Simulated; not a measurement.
Reactions of `C[Se]BCF`.

Calculated with an electronic-structure code (gas phase, PBE0-D4/def2-TZVP geometries, no zero-point term in ΔE). CCSD(T)/CBS adds triple-zeta CCSD(T) − MP2 to the extrapolated MP2 energy (def2 sets, frozen cores). This one scheme is used for every species. Elements past krypton have def2 core potentials. For Se, Sn outer-core shells are correlated without core-valence functions, which leaves a few kJ/mol of doubt a bond. Scalar relativity is left out up to krypton. One conformer a species, not always the lowest.

```
                                                    reaction  HF/CBS(def2) (eV)  CCSD/CBS(def2) (eV)  CCSD(T)/CBS(def2) (eV)
`C[Se]BCF` + `F[B](F)[SnH3]` → `FC[BH][SnH3]` + `C[Se]B(F)F`               0.16                 0.21                    0.24
                             `C[Se]BCF` → `B[Se]C` + `[CH]F`               3.56                 4.02                    4.04
                        `C[Se]BCF` + H–F → `FBCF` + `C[SeH]`              -0.91                -0.53                   -0.47
 `C[Se]BCF` + `[CH3][SnH2][Cl]` → `CBCF` + `C[Se][SnH2][Cl]`              -0.27                -0.12                   -0.09
                        `C[Se]BCF` + H₂O → `OBCF` + `C[SeH]`              -0.81                -0.51                   -0.47
                        `C[Se]BCF` + HCl → `C[Se]BCl` + `CF`              -0.96                -0.91                   -0.92
                                   `C[Se]BCF` → `C[Se]B(C)F`              -2.40                -2.42                   -2.42
               `C[Se]BCF` + `OC(F)F` → `FBCF` + `C[Se]C(O)F`              -0.26                -0.28                   -0.27
                                     `C[Se]BCF` → `CB[Se]CF`              -0.11                -0.14                   -0.15
                 `C[Se]BCF` + `BN=CC` → `BN=CBCF` + `C[Se]C`               1.00                 1.06                    1.07
```

Largest T1 diagnostic: 0.018, for `[CH]F`.

Wall times of runs on species here (2 to 12 atoms): PBE0-D4/def2-TZVP relaxation (24 runs), 0.65 to 76 s each; PBE0-D4/def2-TZVP vibrational analysis (19 runs), 0.8 s to 5.4 min each. They ran on 2 to 4 threads of various Arm Neoverse and Intel Xeon processors (where recorded). Some hosts were shared, so the times are rough. The program was a development build.
